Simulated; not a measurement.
Consider the formal exchange of groups at the Al–C bond: `C=[C](O)[Al]([F])[F]` + `C=COCC` → `CC[O][Al]([F])[F]` + `C=CC(=C)O`.

Computed with an electronic-structure code on PBE0-D4/def2-TZVP structures; ΔE is electronic, products minus reactants. CBS: MP2 limit from def2 TZ/QZ plus the TZ coupled-cluster correction, frozen cores. Functionals use def2-TZVPP. B3LYP here is the variant with VWN-RPA as its local correlation; programs differ in this. Each species was taken in one conformer, which may not be the lowest.

CCSD(T)/CBS gives -167.3 kJ/mol.

Problem. Another level gave -159.9 kJ/mol. Which?
A. HF/def2-TZVPP
B. CCSD/def2-TZVPP
C. PBE-D4/def2-TZVPP
D. B3LYP/def2-TZVPP

Solution. D. B3LYP -159.9, PBE-D4 -146.4, HF/def2-TZVPP -177.1, CCSD/def2-TZVPP -168.9 kJ/mol.

Largest T1 diagnostic among the species: 0.014.

From PBE to PBE0 (25 % exact exchange), in def2-TZVPP and without D4, ΔE moves by −9.7 kJ/mol. In def2-TZVPP, CCSD(T) changes the Hartree–Fock value by +11.3 kJ/mol (the triples alone add +3.2 kJ/mol) and MP2 changes it by +4.1 kJ/mol.

CCSD(T)/CBS has its own doubt, a few kJ/mol and more with outer-core shells, so smaller differences from it don't rank the levels.

Wall times of runs on species here (9 to 13 atoms): PBE-D4/def2-TZVPP single point (4 runs), 1.8 to 2.7 s each on 2 to 4 threads; CCSD(T)/def2-TZVPP single point (4 runs), 15 s to 3.5 min each on 2 to 4 threads, plus one NVIDIA H100 GPU for one of the runs. They ran on various AMD EPYC and Arm Neoverse processors. The hosts and some GPUs were shared, and the program was a development build.
